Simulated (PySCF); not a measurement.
Spectrum to structure. Level of theory: TDDFT CAM-B3LYP/def2-SVPD, vertical, gas phase, core orbitals frozen in the response (PySCF 2.14.0, density-fitted response routines). Geometries: PBE0-D3(BJ)/def2-SVP, one conformer each.

```json
{"state": "S1", "E (eV)": "4.32", "f": "0.0001"}
{"state": "S2", "E (eV)": "7.12", "f": "0.025"}
{"state": "S3", "E (eV)": "7.64", "f": "0.0088"}
{"state": "S4", "E (eV)": "7.83", "f": "0.079"}
{"state": "S5", "E (eV)": "7.96", "f": "0.0062"}
{"state": "S6", "E (eV)": "8.05", "f": "0.0063"}
```

Orbital energies (eV): HOMO-3 -11.23, HOMO-2 -10.79, HOMO-1 -10.66, HOMO -8.74, LUMO 0.35, LUMO+1 1.18, LUMO+2 1.85.

Question: Which candidate is it? All have the formula C7H9FO.
A. `[C@@H]12CC[C@@H]([C@H]1F)C(=O)C2`
B. `C=C1C(=C)[C@@H](OC)[C@@H]1F`
C. `C=C1C(=C)[C@H](F)[C@@H]1OC`
D. `C#C[C@@H]1CC[C@@]1(F)OC`

Answer: A. Its S1, at 4.32 eV, is the lowest among the candidates; the nearest of the others has S1 at 5.20 eV. S1 is HOMO→LUMO (92%). S1 has the pattern of n→π* at C=O. At the same level the other candidates give, for their lowest levels:
- `C=C1C(=C)[C@@H](OC)[C@@H]1F`: 5.29 eV (f 0.296); 5.83 eV (f 0.058); 6.52 eV (f 0.012); 6.83 eV (f 0.011); 6.93 eV (f 0.003); T1 3.00 eV; HOMO -8.24, LUMO -0.41 eV
- `C#C[C@@H]1CC[C@@]1(F)OC`: 6.34 eV (f 0.000); 6.60 eV (f 0.007); 6.62 eV (f 0.003); 7.44 eV (f 0.034); 7.63 eV (f 0.038); T1 5.23 eV; HOMO -8.90, LUMO 1.25 eV
- `C=C1C(=C)[C@H](F)[C@@H]1OC`: 5.20 eV (f 0.306); 5.33 eV (f 0.024); 6.28 eV (f 0.004); 6.33 eV (f 0.008); 6.85 eV (f 0.005); T1 2.82 eV; HOMO -8.29, LUMO -0.62 eV
Triplets come from the Tamm–Dancoff approximation.

Run times: 4 timed runs behind this (TDDFT CAM-B3LYP/def2-SVPD; inputs of 18 atoms) took 1.7 to 8 min of wall time each, on one thread (processor not recorded).
